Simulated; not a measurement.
Reactions of C$_{2}$H$_{6}$ClFSi, SMILES `FCC([SiH3])Cl`.

Isolated molecules relaxed with PBE0-D4/def2-TZVP; ΔE leaves out vibrations. CCSD(T)/CBS is the MP2 limit (def2-TZVPP, def2-QZVPP) plus CCSD(T) − MP2 in def2-TZVPP, frozen cores. This one scheme is used for every species. Functionals use def2-TZVPP. For Ge outer-core shells are correlated without core-valence functions, which leaves a few kJ/mol of doubt a bond. Scalar relativity is left out up to krypton. One conformer a species, not always the lowest.

```csv
reaction,CCSD/CBS(def2) (kcal/mol),PBE0-D4 (kcal/mol),B2PLYP (kcal/mol),ωB97M-V (kcal/mol),CCSD(T)/CBS(def2) (kcal/mol)
`FCC([SiH3])Cl` → `C[SiH](Cl)CF`,-46.3,-45.9,-46.2,-46.3,-45.8
`FCC([SiH3])Cl` + `O[Si]S` → `[SiH3]O[Si]S` + `FCCCl`,-28.0,-25.1,-28.4,-26.1,-27.0
`FCC([SiH3])Cl` + SiH₄ → `[SiH3]CC([SiH3])Cl` + H–F,-18.3,-17.6,-15.0,-16.1,-19.1
`FCC([SiH3])Cl` + `CS[SiH2][GeH3]` → `CS[SiH2][SiH3]` + `FC[CH](Cl)[GeH3]`,5.6,5.7,5.8,6.8,5.5
`FCC([SiH3])Cl` → `FC([SiH3])CCl`,3.0,2.7,2.6,2.9,3.1
`FCC([SiH3])Cl` + H–F → `FCC(F)Cl` + SiH₄,15.9,13.9,12.4,13.3,16.4
`FCC([SiH3])Cl` → `FC(Cl)C[SiH3]`,-4.6,-5.5,-5.2,-5.2,-4.8
`FCC([SiH3])Cl` → `FCCCl` + `[SiH2]`,51.9,55.9,51.5,52.7,53.4
`FCC([SiH3])Cl` + H₂ → `FCCCl` + SiH₄,-9.2,-8.2,-10.1,-7.8,-7.8
`FCC([SiH3])Cl` → `C[SiH2]C(F)Cl`,-7.7,-8.8,-8.5,-8.8,-7.9
```

Largest T1 diagnostic: 0.015, for `O[Si]S`.

Wall times of runs on species here (2 to 14 atoms): PBE0-D4/def2-TZVPP single point (17 runs), 0.05 to 6.5 s each on 2 to 4 threads, plus one NVIDIA H100 GPU for one of the runs; PBE0-D4/def2-TZVP vibrational analysis (8 runs), 0.15 s to 2.2 min each on 2 to 4 threads. They ran on various AMD EPYC, Arm Neoverse and Intel Xeon processors (where recorded). Some hosts and some GPUs were shared with other jobs. The program was a development build.
